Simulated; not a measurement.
Results of a calculation; reference values are marked as such.
No LV, 48 electrons, occupied as [Kr] 4d10 4f2. Level of theory: non-relativistic Kohn-Sham, TPSS, spin-polarised, spherical densities, point nucleus; open shells are filled with parallel spins first (spin-orbit coupling, left out, can overturn this in heavy ions); meta-GGA in the generalised Kohn-Sham scheme; relativity is left out, which matters for an element this heavy (a radial shooting solver on a logarithmic mesh with Libxc functionals). Some entries of the table are withheld. Estimate them.

orbital,occ.,eigenvalue (eV),<r> (bohr),<1/r> (bohr^-1)
1s down,1,-127211.9,0.01481,101.5
1s up,1,-127211.9,0.01481,101.5
2s up,1,-24736.23,0.06174,24.17
2s down,1,-24736.02,0.06174,24.17
2p up,3,-24089.63,0.05201,24.21
2p down,3,-24089.50,0.05201,24.21
3s up,1,-8365.765,0.1510,9.717
3s down,1,-8360.270,0.1509,9.723
3p up,3,-8052.739,0.1428,9.677
3p down,3,-8047.770,0.1427,9.682
3d up,5,-7474.434,0.1232,9.611
3d down,5,-7470.833,0.1232,9.616
4s up,1,-3849.810,0.2983,4.826
4s down,1,-3845.353,0.2985,4.821
4p up,3,-3701.086,(1),4.773
4p down,3,-3696.380,(2),4.767
4d up,5,-3431.875,0.2816,4.674
4d down,5,-3426.464,0.2819,4.668
4f up,2,-3087.378,0.2540,4.516
4f down,0,-3080.244,0.2543,4.512

Answer. 
(1) 4p up <r> (bohr): 0.2939
(2) 4p down <r> (bohr): 0.2941

Timing: the run behind this took 0.2 s (wall time) on one thread (processor not recorded).
